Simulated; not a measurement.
Isoelectronic series with 60 electrons, all held in the configuration [Kr] 4d10 4f13 5s1, which need not be the ground one along the series. All-electron calculation, Dirac Kohn-Sham, BLYP, spin-unpolarised, spherical densities, point nucleus; open shells fill j = l - 1/2 first. Program: a radial shooting solver on a logarithmic mesh with Libxc functionals. Total energies (hartree) and orbital eigenvalues (hartree) (* marks an orbital that is empty in some or all of the ions):

ion	E (hartree)	5p3/2*	5p1/2*	5s1/2	4f7/2
Bi23+	-21365.3400	-21.25558	-22.64955	-24.49992	-26.31457
Pa31+	-26855.5076	-34.18078	-36.84687	-39.28013	-44.35276
Es39+	-33213.9851	-49.92021	-54.63366	-57.71317	-66.45249
Bh47+	-40599.9449	-68.50352	-76.44277	-80.25825	-92.54087
Mc55+	-49284.1637	-89.97584	-102.9981	-107.6859	-122.5653

Run times: 5 timed runs behind this took 0.15 to 0.16 s of wall time each (median 0.15 s), on one thread (processor not recorded).
